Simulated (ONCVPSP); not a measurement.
**Pseudopotential generation for germanium: ONCV, LDA (Perdew-Zunger), scalar-relativistic.**

Ge (Z = 32), optimised norm-conserving Vanderbilt (ONCV), made with ONCVPSP 4.0.1 (LDA (Perdew-Zunger), scalar-relativistic). Core [Ar] 3d10, reference 4s2 4p1.5 (charge +0.5). Waves: 4s: rc 1.35 bohr, ncon 4, nbas 8, qcut 4.2 1/bohr, 2 projectors, debl 3.2 Ha; 4p: rc 2.15 bohr, ncon 3, nbas 7, qcut 3.2 1/bohr, 2 projectors, debl 3.9 Ha. Local part: polynomial inside 1.25 bohr (lpopt 4, dvloc0 0 Ha). Core correction: Teter function, fcfact 4.5, rcfact 1.05.

All-electron outer shells of the reference configuration (LDA (Perdew-Zunger), scalar-relativistic, ld1.x):

```
shell  level (eV)  outermost node (bohr)  outermost maximum (bohr)
   3p     -119.64                   0.23                      0.54
   3d      -33.81                      –                      0.50
   4s      -15.85                   0.77                      1.73
   4p       -7.57                   0.82                      2.14
```

Task: Does the generator finish with these settings?

Result: No. ONCVPSP 4.0.1 stopped with "optimize: ERROR ps0norm > uunorm, code will stop": the continuity conditions at rc already need more norm inside rc than the all-electron wave has, so norm conservation cannot be met. It happened in the s channel.

Cost: the ONCVPSP run behind this lasted 0.27 s of wall time on one thread (processor not recorded).
